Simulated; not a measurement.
A set of 12 reactions (redistribution), with CCSD(T)/CBS values in kJ/mol:

```json
{"reaction": "`[AlH2][O][SiH2][AlH2]` + `[SiH3]O[SiH2][SiH3]` → 2 `[AlH2][SiH2]O[SiH3]`", "ΔE": "64.6"}
{"reaction": "`[NH2][In]([NH2])[SH]` + `[SeH][SiH2]Br` → `[NH2][In]([SH])[Br]` + `N[SiH2][SeH]`", "ΔE": "-92.2"}
{"reaction": "`OBC[SiH3]` + `C=[CH][GaH][GeH3]` → `O[BH][GaH][GeH3]` + `C=CC[SiH3]`", "ΔE": "76.9"}
{"reaction": "`OBC[SiH3]` + `[CH3][Al]([SiH3])[SiH3]` → `O[BH][Al]([SiH3])[SiH3]` + `CC[SiH3]`", "ΔE": "105.3"}
{"reaction": "`[CH3][AlH][TeH]` + `[SiH3]C#CS` → `SC#C[TeH]` + `[CH3][AlH][SiH3]`", "ΔE": "183.8"}
{"reaction": "`[Cl][InH][SeH]` + `C[O][In]([OH])[Br]` → `C[Se][InH][Cl]` + `[OH][In]([OH])[Br]`", "ΔE": "-57.1"}
{"reaction": "`NC[SiH3]` + `B[N]([GeH3])C=C` → `BN([SiH3])C=C` + `N[CH2][GeH3]`", "ΔE": "-24.4"}
{"reaction": "`CO[SiH](N)O` + `[CH3][Ge]([CH3])([OH])[F]` → `CO[Si](C)(N)O` + `[CH3][GeH]([OH])[F]`", "ΔE": "-3.9"}
{"reaction": "`FC([SiH3])[SiH2]S` + `F[SiH2]O[SiH](F)F` → `F[SiH](F)O[SiH2]S` + `F[SiH2]C(F)[SiH3]`", "ΔE": "17.9"}
{"reaction": "`[BH2][AlH][SbH2]` + `C=NC[SiH3]` → `[BH2][AlH][CH2][SiH3]` + `C=[N][SbH2]`", "ΔE": "16.3"}
{"reaction": "`C[SiH](C)N(C(C)(C)C)[Si](C)(C)C` + `F[SiH2][GeH3]` → `C[SiH](C)[SiH2]F` + `CC(C)(C)[N]([GeH3])[Si](C)(C)C`", "ΔE": "57.6"}
{"reaction": "`CCO[SiH2]OC` + `F[B](F)[AlH2]` → `CO[SiH2][AlH2]` + `CCOB(F)F`", "ΔE": "-40.1"}
```

Calculated with an electronic-structure code (gas phase, PBE0-D4/def2-TZVP geometries, no zero-point term in ΔE). CCSD(T)/CBS adds triple-zeta CCSD(T) − MP2 to the extrapolated MP2 energy (def2 sets, frozen cores). DFT in def2-TZVPP. B3LYP here is the variant with VWN-RPA as its local correlation; programs differ in this. def2 core potentials past Kr. For Br, Ga, Ge, In, Sb, Se, Te outer-core shells are correlated without core-valence functions, which leaves a few kJ/mol of doubt a bond. Scalar relativity is left out up to krypton. One conformer a species, not always the lowest.

Task: Give the mean, mean absolute and largest difference (level minus CCSD(T)/CBS, kJ/mol) for: r2SCAN-D4, PBE0-D4, B3LYP-D4, ωB97X-V, ωB97M-V, PBE0, B3LYP, HF/def2-TZVPP, SCS-MP2/def2-TZVPP, HF/def2-QZVPP, MP2/def2-QZVPP, HF/CBS(def2), MP2/CBS(def2), CCSD/CBS(def2). (Best estimate.)

Result: The calculation gave: 
```tsv
level	mean	mean absolute	largest
r2SCAN-D4	-0.3	4.2	-8.4
PBE0-D4	-2.1	5.3	12.5
B3LYP-D4	-1.3	3.7	-8.1
ωB97X-V	-1.2	2.8	7.2
ωB97M-V	0.7	3.1	8.8
PBE0	-2.7	5.9	13.3
B3LYP	-2.2	4.2	9.1
HF/def2-TZVPP	-1.6	8.0	-26.3
SCS-MP2/def2-TZVPP	0.0	2.3	-5.6
HF/def2-QZVPP	-1.6	7.4	-25.9
MP2/def2-QZVPP	2.0	3.7	9.2
HF/CBS(def2)	-1.6	7.3	-25.8
MP2/CBS(def2)	2.3	4.1	11.7
CCSD/CBS(def2)	-0.3	1.2	-2.8
```

The largest T1 diagnostic in the set is 0.015, for `C=[N][SbH2]` (customary mark 0.02).

CCSD(T)/CBS is a level of theory with its own doubt, and the functionals carry their triple-zeta basis error, so these figures describe this set and don't rank the functionals.

Wall-clock times of runs on species here (5 to 37 atoms): PBE0-D4/def2-TZVPP single point (46 runs), 1.4 to 10 s each on 2 to 11 threads, plus one NVIDIA H100 GPU for 7 of the runs; wB97X-V/def2-TZVPP single point (46 runs), 3.2 to 18 s each on 2 to 11 threads, plus one NVIDIA H100 GPU for 7 of the runs; CCSD(T)/def2-QZVPP single point, 20 s on one NVIDIA H100 GPU, with 2 threads; PBE0-D4/def2-TZVP vibrational analysis (35 runs), 54 s to 6.3 min each on 2 to 4 threads, plus one NVIDIA H100 GPU for 4 of the runs. They ran on various AMD EPYC, Arm Neoverse and Intel Xeon processors (where recorded). Some hosts and some GPUs were shared, so the times are rough. The program was a development build.
